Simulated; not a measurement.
Results of a calculation; reference values are marked as such.
All-electron atom: Mc in [Rn] 5f14 6d10 7s2 7p2 6f1 (a chosen configuration; the ground configuration is not known). Level of theory: Dirac Kohn-Sham, PBE, spin-unpolarised, spherical densities, finite nucleus; open shells are shared between the two j in proportion to 2j + 1; Fermi nuclear charge, rms radius 6.1 fm (estimated from 0.836 A^(1/3) + 0.57 fm) (a radial shooting solver on a logarithmic mesh with Libxc functionals).

Spin-orbit splittings of the eigenvalues, e(l+1/2) - e(l-1/2), with zeta = 2 splitting/(2l+1) and mean radii in bohr:

shell	occ.	splitting (eV)	zeta (eV)	<r> j=l-1/2	<r> j=l+1/2
2p	6	12650	8432	0.02928	0.04324
3p	6	3072	2048	0.09357	0.1185
3d	10	505.8	202.3	0.1008	0.1074
4p	6	883.1	588.7	0.2133	0.2583
4d	10	138.2	55.26	0.2494	0.2611
4f	14	41.01	11.72	0.2401	0.2455
5p	6	257.7	171.8	0.4353	0.5223
5d	10	35.75	14.30	0.5488	0.5740
5f	14	7.935	2.267	0.6501	0.6654
6p	6	57.40	38.27	0.9148	1.136
6d	10	4.958	1.983	1.414	1.512
6f	1	0.00007859	0.00002245	16.90	16.90
7p	2	6.094	4.062	2.405	3.235

The run behind this needed 0.36 s (wall time) on one thread (processor not recorded).
